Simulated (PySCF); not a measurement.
Results of a calculation; reference values are marked as such.
CH8AsSi2

CH8AsSi2 is a small molecule (built as: end group CH2), neutral, doublet. The structure, one conformer, was relaxed in the gas phase by PBE0-D3(BJ)/def2-SVP. No frequency run checks that it is a minimum.

SMILES: [CH2][As]([SiH3])[SiH3]

```
atom   x (Å)   y (Å)   z (Å)
 Si1  -1.201   1.460  -0.260
 As2   0.062  -0.319  -1.180
 Si3   1.854  -0.140   0.358
  C4  -0.857  -1.735  -0.296
  H5  -0.589   2.754  -0.691
  H6  -2.588   1.366  -0.808
  H7  -1.259   1.410   1.233
  H8   1.386   0.033   1.767
  H9   2.664  -1.393   0.262
 H10   2.705   1.026  -0.030
 H11  -0.319  -2.638   0.008
 H12  -1.949  -1.780  -0.313
```

EPR values by unrestricted B3LYP, IGLO-III on C Si, def2-TZVP-core on As, pcH-1 on H (-core: s and p functions uncontracted, three tight s functions added).

Predict g and the largest hyperfine couplings. Where does the spin sit?

g = 1.9987, 2.0046, 2.0063. The spin sits on C4 (98 %, bonded to 1 As + 2 H) by Mulliken populations.
```csv
atom,isotope,isotropic (MHz),"dipolar, principal values (MHz)"
C4,13C,95.4,"-72.4, -70.8, 143.2"
As2,75As,162.1,"-34.3, -13.4, 47.7"
H12,1H,-55.4,"-34.6, -0.9, 35.5"
H11,1H,-55.4,"-34.6, -0.9, 35.5"
Si3,29Si,-55.1,"-9.5, 4.7, 4.8"
Si1,29Si,-54.0,"-9.3, 4.6, 4.7"
```

How do the isotropic couplings move with BHandHLYP?

C4 95.4 to 128.6 MHz, As2 162.1 to 112.6 MHz, H12 -55.4 to -67.5 MHz, H11 -55.4 to -67.5 MHz.

Hyperfine couplings lack scalar relativity, which matters from Cu on.

The 2 runs behind this took 6.1 min in all, one thread each of Arm Neoverse V1 on a shared host, launched as `OMP_NUM_THREADS=1 python cluster_run.py task.json out`.
